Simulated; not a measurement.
Species: Po I. Configuration: [Xe] 4f14 5d10 6s1 6p5 (not the ground configuration). Calculated with a radial shooting solver on a logarithmic mesh with Libxc functionals: scalar-relativistic Kohn-Sham, BLYP, spin-polarised, spherical densities, point nucleus; open shells are filled with parallel spins first (spin-orbit coupling, left out, can overturn this in heavy ions).

Normalised radial functions P(r) = r R(r), r in bohr:

| r | 5d up | 6s down | 6p up |
|---|---|---|---|
| 0.001286 | 0.0000 | 0.0471 | 0.0015 |
| 0.002029 | 0.0001 | 0.0625 | 0.0032 |
| 0.003227 | 0.0003 | 0.0791 | 0.0068 |
| 0.005091 | 0.0010 | 0.0913 | 0.0140 |
| 0.008097 | 0.0035 | 0.0883 | 0.0279 |
| 0.01278 | 0.0111 | 0.0539 | 0.0512 |
| 0.02032 | 0.0343 | -0.0249 | 0.0834 |
| 0.03232 | 0.0945 | -0.1195 | 0.1044 |
| 0.05099 | 0.2133 | -0.1242 | 0.0672 |
| 0.08109 | 0.3541 | 0.0554 | -0.0598 |
| 0.1279 | 0.2967 | 0.2000 | -0.1445 |
| 0.2035 | -0.1762 | -0.0764 | 0.0352 |
| 0.321 | -0.5432 | -0.2611 | 0.2062 |
| 0.5106 | 0.0434 | 0.2681 | -0.1150 |
| 0.8056 | 0.9260 | 0.2845 | -0.3066 |
| 1.281 | 0.9112 | -0.5615 | 0.2120 |
| 2.021 | 0.3702 | -0.7859 | 0.6696 |
| 3.215 | 0.0604 | -0.3435 | 0.5325 |
| 5.072 | 0.0031 | -0.0556 | 0.1932 |
| 8.067 | 0.0000 | -0.0022 | 0.0275 |

5d up: eigenvalue -34.681 eV, 2 radial nodes at r = 0.177, 0.500 bohr, <r> = 1.17 bohr, 90 % of the charge inside 1.76 bohr. 6s down (empty): eigenvalue -17.159 eV, 5 radial nodes at r = 0.0180, 0.0727, 0.187, 0.419, 0.955 bohr, <r> = 2.03 bohr, 90 % of the charge inside 2.96 bohr. 6p up: eigenvalue -6.512 eV, 4 radial nodes at r = 0.0671, 0.192, 0.454, 1.10 bohr, <r> = 2.72 bohr, 90 % of the charge inside 4.08 bohr.

The calculation behind this took 0.44 s of wall time on one thread (processor not recorded).
